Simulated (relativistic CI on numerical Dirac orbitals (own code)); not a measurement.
Calculated levels, Md²⁶⁺

Computed by Dirac-Coulomb-Breit CI, orbitals from a KLI potential per configuration, QED by a radiative potential, unscaled Slater integrals (own radial code, finite nucleus).

Configuration list (outside the closed core [Kr] 4d10 4f14): 5s2 5p6 5d7, 5s2 5p6 5d6 5f, 5s2 5p5 5d8, 5s2 5p4 5d9, 5s2 5p6 5d6 6s, 5s2 5p6 5d6 5g, 5s 5p6 5d8, 5s2 5p6 5d6 6p, 5s2 5p6 5d5 5f 6s, 5s2 5p6 5d5 6s2, 5p6 5d9, 5s2 5p6 5d6 6d, 5s2 5p6 5d5 6p2, 5s2 5p6 5d6 7s, 5s 5p5 5d9, 5s 5p6 5d6 6s2. Levels of other configurations are missing.

The lowest level is 5s2 5p6 5d7 4F_9/2, with 58 % of that term; Hund's rules for 5s2 5p6 5d7 give 4F with J = 9/2, in agreement.

| No. | Configuration | Term | J | E (eV) | % | Next component (%) | Landé g |
| --- | --- | --- | --- | --- | --- | --- | --- |
| 1 | 5s2 5p6 5d7 | 4F | 9/2 | 0.000 | 58 | 36 2G | 1.227 |
| 2 | 5s2 5p6 5d7 | 2P | 3/2 | 2.879 | 49 | 27 2D | 1.217 |
| 3 | 5s2 5p6 5d7 | 2D | 5/2 | 4.839 | 50 | 24 4P | 1.226 |
| 4 | 5s2 5p6 5d7 | 4F | 7/2 | 17.908 | 85 | 14 2G | 1.187 |
| 5 | 5s2 5p6 5d7 | 2H | 9/2 | 20.046 | 36 | 36 4F | 1.116 |
| 6 | 5s2 5p6 5d7 | 4P | 3/2 | 20.226 | 36 | 31 4F | 1.031 |
| 7 | 5s2 5p6 5d7 | 4P | 5/2 | 20.789 | 58 | 22 4F | 1.382 |
| 8 | 5s2 5p6 5d7 | 4P | 1/2 | 21.156 | 51 | 49 2P | 1.687 |
| 9 | 5s2 5p6 5d7 | 2H | 11/2 | 22.519 | 100 |  | 1.088 |
| 10 | 5s2 5p6 5d7 | 2F | 7/2 | 23.815 | 55 | 42 2G | 1.036 |
| 11 | 5s2 5p6 5d7 | 2F | 5/2 | 24.701 | 61 | 32 2D | 1.004 |
| 12 | 5s2 5p6 5d7 | 2D | 3/2 | 29.296 | 88 | 5 4F | 0.809 |
| 13 | 5s2 5p6 5d7 | 4F | 5/2 | 37.891 | 64 | 32 2D | 1.098 |
| 14 | 5s2 5p6 5d7 | 4P | 3/2 | 38.742 | 37 | 35 4F | 1.151 |
| 15 | 5s2 5p6 5d7 | 2P | 1/2 | 40.250 | 51 | 49 4P | 1.645 |
| 16 | 5s2 5p6 5d7 | 2H | 9/2 | 40.725 | 58 | 36 2G | 1.003 |
| 17 | 5s2 5p6 5d7 | 2G | 7/2 | 41.254 | 44 | 44 2F | 1.039 |
| 18 | 5s2 5p6 5d7 | 2D | 5/2 | 47.418 | 68 | 21 2F | 1.164 |
| 19 | 5s2 5p6 5d7 | 2D | 3/2 | 59.672 | 52 | 25 4F | 0.845 |
| 20 | 5p5 5d8(3F) | 4G° | 11/2 | 146.025 | 87 | 8 2H° | 1.253 |
| 21 | 5p5 5d8(1D) | 2D° | 5/2 | 147.121 | 51 | 16 2F° | 1.188 |
| 22 | 5p5 5d8(3F) | 4F° | 9/2 | 147.158 | 44 | 25 2G° | 1.236 |
| 23 | 5p5 5d8(1D) | 2P° | 1/2 | 148.582 | 37 | 23 2S° | 1.152 |
| 24 | 5p5 5d8(1D) | 2F° | 7/2 | 148.864 | 50 | 36 4D° | 1.235 |
| 25 | 5p5 5d8(3F) | 4D° | 7/2 | 150.002 | 23 | 15 2F° | 1.258 |
| 26 | 5p5 5d8(1D) | 2P° | 3/2 | 151.805 | 21 | 14 5s2 5p6 5d6 5f 2P° | 1.294 |
| 27 | 5d6(3F) 5f | 4G° | 9/2 | 152.533 | 22 | 19 2H° | 1.086 |
| 28 | 5d6(3F) 5f | 4H° | 11/2 | 153.213 | 22 | 20 4G° | 1.170 |
| 29 | 5d6(3F) 5f | 4D° | 5/2 | 153.746 | 15 | 15 4F° | 1.212 |
| 30 | 5d6(3P) 5f | 4D° | 3/2 | 154.882 | 26 | 14 6D° | 1.269 |
| 31 | 5d6(3P) 5f | 4D° | 1/2 | 155.172 | 53 | 26 2P° | 0.447 |
| 32 | 5s2 5p6 5d6 5f | 4F° | 5/2 | 155.200 | 14 | 13 4D° | 1.206 |
| 33 | 5d6(3F) 5f | 4H° | 13/2 | 155.557 | 27 | 19 6G° | 1.181 |
| 34 | 5s2 5p6 5d6 5f | 2G° | 7/2 | 156.348 | 15 | 13 4F° | 1.138 |
| 35 | 5d6(3P) 5f | 2G° | 9/2 | 157.271 | 19 | 18 4G° | 1.111 |
| 36 | 5p5 5d8(1S) | 2P° | 3/2 | 157.444 | 28 | 11 5s2 5p6 5d6 5f 2D° | 1.199 |
| 37 | 5d6(3P) 5f | 4F° | 7/2 | 157.938 | 24 | 17 4G° | 1.111 |
| 38 | 5p5 5d8(3F) | 2D° | 5/2 | 158.185 | 25 | 13 5s2 5p6 5d6 5f 4F° | 1.109 |
| 39 | 5p5 5d8(1D) | 2P° | 3/2 | 158.692 | 22 | 15 5s2 5p6 5d6 5f 4F° | 1.042 |
| 40 | 5d6(5D) 5f | 4H° | 13/2 | 159.066 | 30 | 26 2I° | 1.122 |
| 41 | 5d6(3F) 5f | 4I° | 15/2 | 159.531 | 41 | 33 6H° | 1.203 |
| 42 | 5s2 5p6 5d6 5f | 4F° | 7/2 | 159.780 | 23 | 20 4D° | 1.273 |
| 43 | 5d6(3P) 5f | 4G° | 11/2 | 161.728 | 38 | 18 2H° | 1.216 |
| 44 | 5d6(1S) 5f | 2F° | 5/2 | 161.955 | 30 | 21 4G° | 0.969 |
| 45 | 5d6(3P) 5f | 4F° | 9/2 | 162.092 | 27 | 23 2G° | 1.198 |

Energies count from the lowest computed level; ° marks odd parity. Percentages are summed over parent terms; the parents shown are those of the largest component, closed shells are left out there.

The mean weight of the leading LS term, summed over parents, in these 45 levels is 43 %, and that of the leading jj configuration (from the same eigenvectors) 83 %, so jj coupling describes them better and the LS labels are nominal.

At this charge energies of transitions that change n are usually good to better than 1 %, and those within a shell (Δn = 0) to a few per cent. Terms inside the open d or f shell come out 10 to 20 % too wide with unscaled integrals.

LS names give the leading component of a level, which can be under half, so a name can repeat, a term be missing and a line seem to break the LS rules.

The run behind this needed 2.6 s (wall time) on one thread (processor not recorded).
